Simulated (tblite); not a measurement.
C2H4N (SMILES [CH-]1CN1), charge -1, singlet, at a GFN2-xTB geometry; tblite 0.6.0 with GFN1-xTB.

Here is a job for tblite.
```
$ tblite run mol.xyz --method gfn1 --charge -1 --spin 0 --grad --json tblite.json --no-restart

# file mol.xyz
7

C     -0.16079522    -0.43123962     0.82496890
N     -0.04690199     0.84606507     0.03823031
C     -0.06119334    -0.43157791    -0.65959021
H      0.89857707     1.26186457     0.00389369
H     -0.96343833    -0.59326471    -1.26661453
H      0.87775281    -0.71036885     1.24431280
H      0.84735364    -0.70378134    -1.24147629
```

The log (banner, timings and long lists left out):

```
xTB calculator
 | screened Coulomb repulsion
 | Coulomb electrostatics
 |  * isotropic Klopman-Ohno-Mataga-Nishimoto electrostatics
 |  * onsite third-order electrostatics
 | DFT-D3(BJ) dispersion correction

halogen bonding energy    0.0000000000000E+00 Eh
repulsion energy          8.7812797494856E-02 Eh
dispersion energy        -1.3343694755074E-03 Eh
number of electrons       1.8000000000000E+01 e
integral cutoff           1.9731147476801E+01 bohr

------------------------------------------------------------
  cycle        total energy    energy error   density error
------------------------------------------------------------
      1     -9.594772913822  -9.6812513E+00   6.3303673E-01
      2     -9.654895022742  -6.0122109E-02   3.5200709E-01
      3     -9.655987207009  -1.0921843E-03   9.6327112E-02
      4     -9.656055295668  -6.8088659E-05   7.6362918E-03
      5     -9.656087389814  -3.2094146E-05   1.0487888E-03
      6     -9.656087714986  -3.2517151E-07   3.8124420E-04
      7     -9.656087761283  -4.6297517E-08   3.1244897E-05
      8     -9.656087761893  -6.0958172E-10   6.6699327E-06
------------------------------------------------------------

electronic energy        -9.7425661899124E+00 Eh
total energy             -9.6560877618930E+00 Eh

Post processing:
 | Mayer-Wiberg bond orders

[Info] Tight-binding results written to 'tblite.txt'
[Info] JSON dump of results written to 'tblite.json'
```
